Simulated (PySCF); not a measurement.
A single-point calculation

Ce(CH3)3 (singlet in the valence; each metal's 4f electrons, 1 of them, lie in its core potential, out of spins and levels). PySCF 2.14.0, RKS r2SCAN, Ce lcecp-1-SVP with ECP47, C def2-SVP, H def2-SVP; non-relativistic Hamiltonian with scalar-relativistic core potentials where named; density fitting; no spin-orbit coupling. The geometry is an unrelaxed template.

```python
mol = gto.M(atom='''
Ce     0.00000     0.00000     0.00000
C      2.53410     0.00000     0.00000
H      2.89740     0.51380    -0.89000
H      2.89740     0.51380     0.89000
H      2.89740    -1.02770     0.00000
C     -1.26710     2.19460     0.00000
H     -1.89370     2.25230    -0.89000
H     -1.89370     2.25230     0.89000
H     -0.55870     3.02310     0.00000
C     -1.26710    -2.19460     0.00000
H     -1.00370    -2.76620    -0.89000
H     -1.00370    -2.76620     0.89000
H     -2.33870    -1.99540     0.00000''',
    basis={'Ce': 'lcecp-1-SVP', 'C': 'def2-SVP', 'H': 'def2-SVP'},
    ecp={'Ce': 'lcecp-1-SVP'},
    charge=0, spin=0)
mf = dft.RKS(mol, xc='R2SCAN')
mf.grids.atom_grid = (50, 194)  # f atoms: unpruned, at least (60, 302)
mf = mf.density_fit()  # fitting sets: Ce AutoAux, C def2-universal-JKFIT, H def2-universal-JKFIT
mf.conv_tol = 1e-08; mf.max_cycle = 55
mf.kernel(dm0)  # dm0: free metal ions and neutral atoms
```

Run from Python with OMP_NUM_THREADS=2; the lines above give its settings. Where DIIS fails, smearing, a level shift and second-order steps follow.
It took 4.1 s on 2 threads of AMD EPYC 9R45 (Zen 5), with other jobs on the host, peak memory 0.84 GiB.

(1) Where do the frontier levels lie, over both spins?

(2) What does the SCF print?

(3) What are the Mulliken charges and spins?

An lcecp potential fixes the number of 4f electrons, so in runs with it no electron can move into or out of that shell.

Results:

(1) HOMO -4.69 eV, LUMO -2.04 eV. The 4f levels lie in the core potential and are missing.

(2) 
```
init E= -153.635245528064
cycle= 1 E= -151.729198486914  delta_E= 1.91  |g|= 0.28  |ddm|=  3.4
cycle= 2 E= -151.728682681104  delta_E= 0.000516  |g|= 0.271  |ddm|= 0.724
cycle= 3 E= -151.747385526792  delta_E= -0.0187  |g|= 0.0768  |ddm|= 0.363
cycle= 4 E= -151.748851183714  delta_E= -0.00147  |g|= 0.0292  |ddm|= 0.138
cycle= 5 E= -151.749187749733  delta_E= -0.000337  |g|= 0.00254  |ddm|= 0.0585
cycle= 6 E= -151.749190757625  delta_E= -3.01e-06  |g|= 0.000157  |ddm|= 0.0069
cycle= 7 E= -151.749190765499  delta_E= -7.87e-09  |g|= 3.11e-05  |ddm|= 0.000507
Extra cycle  E= -151.749190765502  delta_E= -2.73e-12  |g|= 3.09e-05  |ddm|= 6.89e-05
converged SCF energy = -151.749190765502
```

(3) 
```csv
atom,charge (e),spin (e)
Ce1,1.222,0.000
C2,-0.573,0.000
H3,0.055,0.000
H4,0.055,0.000
H5,0.056,0.000
C6,-0.573,0.000
H7,0.055,0.000
H8,0.055,0.000
H9,0.056,0.000
C10,-0.573,0.000
H11,0.055,0.000
H12,0.055,0.000
H13,0.056,0.000
```
The spin of the 4f electrons in the core isn't counted.
